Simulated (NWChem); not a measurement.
```csv
,SMILES,formula,geometry optimised at
A,C(N)=C=CB(F)F,C3H4BF2N,PBE0/def2-SVP
B,C(C#C)C(O)=O,C4H4O2,PBE0/def2-SVP
C,C=C=CNB(F)F,C3H4BF2N,PBE0/def2-SVP
D,N1B(C(=CC1)F)F,C3H4BF2N,PBE0/def2-SVP
```

Problem. Rank by dipole moment, lowest first, as NWChem gives it at B3LYP/def2-SVP. Flexible species stand in one conformer each, which need not be the lowest.

Solution. B (1.17 D), C (1.94 D), A (2.81 D), D (3.50 D)
